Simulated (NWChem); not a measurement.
```
                SMILES     formula       geometry optimised at
-  -------------------  ----------  --------------------------
A       CO[Si](F)(F)Cl  CH3ClF2OSi  B3LYP/6-31G* (spherical d)
B        [SiH3]S[SiH3]      Si2H6S               PBE0/def2-SVP
C  [OH][GeH]([Cl])[Cl]    GeH2OCl2         PBE-D3(BJ)/def2-SVP
D     O=C=[N][AlH][Cl]    CHAlClNO               PBE0/def2-SVP
```

Problem. Rank by dipole moment, lowest first, as NWChem gives it at M06-L/def2-SVP. Flexible species stand in one conformer each, which need not be the lowest.

Solution. C (0.79 D), B (1.17 D), D (1.61 D), A (2.54 D)
